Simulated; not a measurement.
The magnesium ion Mg10+, configuration 1s1 2s1 (not the ground configuration).

Method: non-relativistic Kohn-Sham, LDA (Slater exchange, Perdew-Zunger correlation), spin-polarised, spherical densities, point nucleus; open shells are filled with parallel spins first; computed with a radial shooting solver on a logarithmic mesh with Libxc functionals.

Energy parts (hartree):
part                      energy
total                  -87.27777
kinetic                 87.21565
electron-nucleus      -177.16610
Hartree                  6.98455
exchange-correlation    -4.31187

Orbitals (lengths in bohr, moments of r in powers of bohr; <r^-3> diverges for s and p1/2; r(90%) holds 90 % of the orbital's charge):
orbital,occ.,eigenvalue (hartree),r(90%),<r^-3>
1s up,1,-66.59545,0.224,-
2s up,1,-15.11436,0.799,-

The highest occupied level is 2s up at -411.28 eV. Virial ratio -V/T = 2.00071. Spin moment in Bohr magnetons: 2. The spin density at the nucleus is 605.5 e/bohr^3 (1s 544.3, 2s 61.2), a Fermi contact field of 3.17e+04 T. The density falls to 0.001 e/bohr^3 at r = 1.29 bohr. Summed over all electrons, <r^2> = 0.3420 bohr^2, which gives a Langevin (diamagnetic) susceptibility term of -0.271 x 10^-6 cm^3/mol. The electron density at the nucleus is 605.5 e/bohr^3.

The run behind this needed 0.04 s (wall time) on one thread (processor not recorded).
